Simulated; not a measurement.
Mulliken charges of CH3ClFGeN (`C=[N][GeH]([F])[Cl]`) from ωB97M-V/def2-TZVPP (PBE0-D4/def2-TZVP geometry).

```json
{"atom": "C1", "x (Å)": "0.512", "y (Å)": "0.804", "z (Å)": "1.231", "charge (e)": "-0.039"}
{"atom": "N2", "x (Å)": "-0.182", "y (Å)": "0.966", "z (Å)": "0.192", "charge (e)": "-0.310"}
{"atom": "Ge3", "x (Å)": "-0.402", "y (Å)": "-0.389", "z (Å)": "-1.024", "charge (e)": "0.728"}
{"atom": "F4", "x (Å)": "-2.085", "y (Å)": "-0.762", "z (Å)": "-1.021", "charge (e)": "-0.356"}
{"atom": "Cl5", "x (Å)": "0.604", "y (Å)": "-2.187", "z (Å)": "-0.423", "charge (e)": "-0.270"}
{"atom": "H6", "x (Å)": "0.616", "y (Å)": "1.637", "z (Å)": "1.934", "charge (e)": "0.115"}
{"atom": "H7", "x (Å)": "1.033", "y (Å)": "-0.125", "z (Å)": "1.500", "charge (e)": "0.098"}
{"atom": "H8", "x (Å)": "-0.004", "y (Å)": "-0.002", "z (Å)": "-2.444", "charge (e)": "0.034"}
```

Problem. By hand: the dipole of these point charges (1 e Å = 4.8032 D).

Solution. Σ q r = (0.495, 0.424, -0.089) e Å, of length 0.658 e Å = 3.16 D.

Problem. How does the dipole of the full density compare? (Best estimate.)

Solution. The program gave: (0.457, 0.212, 0.134) e Å, 2.50 D; the point charges give 1.26 times that, at 27° from its direction.

Point charges leave out the atoms' own dipoles, such as those of lone pairs, and Mulliken's split depends on the basis, so the two needn't agree.

Wall times of runs on this molecule (8 atoms): PBE0-D4/def2-TZVPP single point, 1.8 s; B97M-V/def2-TZVPP single point, 3.1 s; wB97M-V/def2-TZVPP single point, 5.5 s; PBE0-D4/def2-TZVP relaxation, 28 s; PBE0-D4/def2-TZVP vibrational analysis, 76 s. They ran on 4 threads of Intel Xeon 6975P-C. The hosts were shared with other jobs. The program was a development build.
